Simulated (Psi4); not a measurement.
Intended: selenium hexafluoride (F6Se), singlet, at a GFN2-xTB geometry, M06-L/6-31G (Psi4 1.11).

Psi4 was given this input:
```
memory 2 GB

molecule {
0 1
F     1.83733213   -2.49424826   -0.94011836
Se   -0.00000000    0.00000000    0.00000000
F     2.32386067    2.05818119   -0.91893853
F    -2.32386067   -2.05818119    0.91893853
F    -1.30566783    0.15330381   -2.95848199
F     1.30566783   -0.15330381    2.95848199
F    -1.83733213    2.49424826    0.94011836
}

set basis 6-31g

energy('m06-l')
print_variables()
```

The log (banner, timings and long lists left out):

```
   @DF-RKS iter  93: -2996.75767193224146   -4.22977e+00   2.77661e-02 DIIS/ADIIS
   @DF-RKS iter  94: -2990.71968049741690    6.03799e+00   3.82564e-02 DIIS/ADIIS
   @DF-RKS iter  95: -2981.61379006746483    9.10589e+00   6.77117e-02 DIIS/ADIIS
    Occupation by irrep:
             Ag    Au
    DOCC [    23,   21 ]
    NA   [    23,   21 ]
    NB   [    23,   21 ]

   @DF-RKS iter  96: -2990.35615154582456   -8.74236e+00   4.00613e-02 DIIS/ADIIS
   @DF-RKS iter  97: -2992.43505717660537   -2.07891e+00   4.37612e-02 DIIS/ADIIS
   @DF-RKS iter  98: -2996.46089002407643   -4.02583e+00   3.03842e-02 DIIS/ADIIS
   @DF-RKS iter  99: -2996.80748823484828   -3.46598e-01   2.71154e-02 DIIS/ADIIS
   @DF-RKS iter 100: -2994.36844419708905    2.43904e+00   4.41666e-02 DIIS/ADIIS

PsiException: Could not converge SCF iterations in 100 iterations.

  Failed to converge.

Traceback (most recent call last):
  File "psi4", line 375, in <module>
  File "<string>", line 27, in <module>
  File "site-packages/psi4/driver/driver.py", line 533, in energy
  File "site-packages/psi4/driver/procrouting/proc.py", line 2760, in run_scf
  File "site-packages/psi4/driver/procrouting/proc.py", line 2047, in scf_helper
  File "site-packages/psi4/driver/procrouting/scf_proc/scf_iterator.py", line 93, in scf_compute_energy
  File "site-packages/psi4/driver/procrouting/scf_proc/scf_iterator.py", line 86, in scf_compute_energy
  File "site-packages/psi4/driver/procrouting/scf_proc/scf_iterator.py", line 609, in scf_iterate

psi4.driver.p4util.exceptions.SCFConvergenceError: Could not converge SCF iterations in 100 iterations.

Printing out the relevant lines from the Psithon --> Python processed input file:
    F     1.30566783   -0.15330381    2.95848199
    F    -1.83733213    2.49424826    0.94011836
    """)
    core.IO.set_default_namespace("")
    core.set_global_option("BASIS", "6-31g")
--> energy('m06-l')
    print_variables()

!-------------------------------------------------------!
!                                                       !
!  Could not converge SCF iterations in 100 iterations. !
!                                                       !
!-------------------------------------------------------!
```

Task: Find the mistake and give the fix.

Result: Coordinates in bohr were typed where the program reads ångström. The run doesn't converge: `Could not converge SCF iterations in 100 iterations.`. Mend: convert the coordinates to ångström or declare the unit.
```diff
 0 1
-F     1.83733213   -2.49424826   -0.94011836
+  F     0.97227429   -1.31989934   -0.49748921
-F     2.32386067    2.05818119   -0.91893853
-F    -2.32386067   -2.05818119    0.91893853
-F    -1.30566783    0.15330381   -2.95848199
-F     1.30566783   -0.15330381    2.95848199
-F    -1.83733213    2.49424826    0.94011836
+  F     1.22973411    1.08914258   -0.48628133
+  F    -1.22973411   -1.08914258    0.48628133
+  F    -0.69092966    0.08112488   -1.56556125
+  F     0.69092966   -0.08112488    1.56556125
+  F    -0.97227429    1.31989934    0.49748921
 }
```
The mended run converges to -2999.80967 Eh.
